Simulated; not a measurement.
Es+, configuration [Rn] 5f11 6d0.5 7s0.5 (fractional occupations, a model configuration).

All-electron calculation, Dirac Kohn-Sham, PBE, spin-unpolarised, spherical densities, point nucleus; open shells fill j = l - 1/2 first. Program: a radial shooting solver on a logarithmic mesh with Libxc functionals.

Energy parts (hartree):
| part | energy |
|---|---|
| total | -34006.8393 |
| kinetic | 43769.2461 |
| electron-nucleus | -89749.2894 |
| Hartree | 12523.7365 |
| exchange-correlation | -550.5325 |

Orbitals (lengths in bohr, moments of r in powers of bohr; <r^-3> diverges for s and p1/2):
| orbital | occ. | eigenvalue (hartree) | <r^-3> | <1/r> | small-component weight |
|---|---|---|---|---|---|
| 1s1/2 | 2 | -5107.339 | - | 142.0 | 1.52e-01 |
| 2s1/2 | 2 | -981.5191 | - | 36.48 | 3.64e-02 |
| 2p1/2 | 2 | -948.0460 | - | 36.29 | 3.65e-02 |
| 2p3/2 | 4 | -743.8029 | 46280 | 24.82 | 2.98e-02 |
| 3s1/2 | 2 | -253.5147 | - | 13.12 | 1.26e-02 |
| 3p1/2 | 2 | -238.4101 | - | 12.99 | 1.26e-02 |
| 3p3/2 | 4 | -190.4386 | 11860 | 9.940 | 1.06e-02 |
| 3d3/2 | 4 | -167.4607 | 2127 | 9.844 | 1.05e-02 |
| 3d5/2 | 6 | -158.1903 | 1562 | 9.283 | 1.00e-02 |
| 4s1/2 | 2 | -67.38212 | - | 5.621 | 4.71e-03 |
| 4p1/2 | 2 | -60.45343 | - | 5.498 | 4.60e-03 |
| 4p3/2 | 4 | -47.49066 | 3260 | 4.455 | 3.84e-03 |
| 4d3/2 | 4 | -36.76593 | 557.4 | 4.282 | 3.63e-03 |
| 4d5/2 | 6 | -34.45635 | 397.3 | 4.084 | 3.45e-03 |
| 4f5/2 | 6 | -20.32547 | 102.5 | 3.843 | 3.11e-03 |
| 4f7/2 | 8 | -19.68821 | 94.92 | 3.769 | 3.03e-03 |
| 5s1/2 | 2 | -15.55162 | - | 2.543 | 1.62e-03 |
| 5p1/2 | 2 | -12.72412 | - | 2.426 | 1.52e-03 |
| 5p3/2 | 4 | -9.40084 | 830.4 | 2.028 | 1.23e-03 |
| 5d3/2 | 4 | -5.31769 | 121.2 | 1.808 | 1.01e-03 |
| 5d5/2 | 6 | -4.82610 | 84.70 | 1.729 | 9.52e-04 |
| 5f5/2 | 6 | -0.41746 | 11.13 | 1.189 | 4.88e-04 |
| 5f7/2 | 5 | -0.35224 | 9.866 | 1.147 | 4.59e-04 |
| 6s1/2 | 2 | -2.34629 | - | 1.053 | 3.88e-04 |
| 6p1/2 | 2 | -1.51724 | - | 0.9287 | 3.07e-04 |
| 6p3/2 | 4 | -1.01366 | 115.0 | 0.7512 | 2.10e-04 |
| 6d3/2 | 0.5 | -0.23359 | 5.538 | 0.4337 | 6.54e-05 |
| 6d5/2 | 0 | -0.21267 | 3.433 | 0.4008 | 5.50e-05 |
| 7s1/2 | 0.5 | -0.33787 | - | 0.3501 | 4.51e-05 |

The highest occupied level is 6d3/2 at -6.356 eV. Summed over all electrons, <r^2> = 66.97 bohr^2, which gives a Langevin (diamagnetic) susceptibility term of -53 x 10^-6 cm^3/mol.

The run behind this took 0.34 s of wall time on one thread (processor not recorded).
